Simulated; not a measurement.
Consider the hydrogenolysis of a Zn–Cl bond: `[F][Zn][Cl]` + H₂ → `[F][ZnH]` + HCl.

Program: an electronic-structure code. Geometries: PBE0-D4/def2-TZVP. ΔE: electronic, gas phase. CCSD(T)/CBS adds triple-zeta CCSD(T) − MP2 to the extrapolated MP2 energy (def2 sets, frozen cores). This one scheme is used for every species. DFT in def2-TZVPP. HSE06 is defined as in plane-wave codes. Scalar relativity is left out up to krypton.

| level | ΔE (eV) |
| --- | --- |
| HSE06-D4 | 0.90 |
| revPBE | 0.83 |
| MP2/def2-SVP | 0.93 |
| MP2/def2-QZVPP | 1.05 |

Problem. What does CCSD(T)/CBS give? (Best estimate.)

Solution. Computed: +1.03 eV. The listed levels differ from it by -0.13, -0.20, -0.10, 0.02 eV.

Largest T1 diagnostic among the species: 0.018.

From PBE to PBE0 (25 % exact exchange), in def2-TZVPP and without D4, ΔE moves by +0.06 eV. In def2-TZVPP, CCSD(T) changes the Hartree–Fock value by −0.15 eV (the triples alone add +0.00 eV) and MP2 by −0.09 eV.

Wall-clock times of runs on species here: PBE0-D4/def2-TZVP vibrational analysis (4 runs), 0.15 to 14 s each. They ran on 2 to 4 threads of AMD EPYC 7R13 or Arm Neoverse V1 (where recorded). Some shared hosts; development build.
